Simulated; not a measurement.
Mulliken charges of C4H2F4 (`C=C(F)C(F)=C(F)F`) from B3LYP/def2-TZVPP (PBE0-D4/def2-TZVP geometry).

| atom | x (Å) | y (Å) | z (Å) | charge (e) |
| --- | --- | --- | --- | --- |
| C1 | 1.470 | 0.167 | -1.185 | -0.269 |
| C2 | 0.714 | -0.263 | -0.186 | 0.196 |
| F3 | 1.135 | -1.235 | 0.628 | -0.194 |
| C4 | -0.606 | 0.239 | 0.139 | 0.123 |
| F5 | -1.052 | 1.213 | -0.661 | -0.195 |
| C6 | -1.410 | -0.152 | 1.128 | 0.374 |
| F7 | -2.588 | 0.376 | 1.328 | -0.146 |
| F8 | -1.139 | -1.083 | 1.999 | -0.137 |
| H9 | 1.113 | 0.954 | -1.832 | 0.127 |
| H10 | 2.445 | -0.267 | -1.355 | 0.121 |

Q: By hand: the dipole of these point charges (1 e Å = 4.8032 D).

A: Σ q r = (0.099, 0.061, -0.136) e Å, of length 0.179 e Å = 0.86 D.

Q: How does the dipole of the full density compare? (Best estimate.)

A: Computed: (0.105, 0.054, -0.132) e Å, 0.85 D; the point charges give 1.01 times that, at 3° from its direction.

Point charges leave out the atoms' own dipoles, such as those of lone pairs, and Mulliken's split depends on the basis, so the close match here is no proof of good charges.

B3LYP here is the variant with VWN-RPA as its local correlation; programs differ in this.

Wall times of runs on this molecule (10 atoms): PBE0-D4/def2-TZVPP single point, 2.3 s; PBE0-D4/def2-TZVP relaxation, 20 s; PBE0-D4/def2-TZVP vibrational analysis, 2.2 min. They ran on 8 threads of Arm Neoverse V1. The hosts were shared, and the program was a development build.
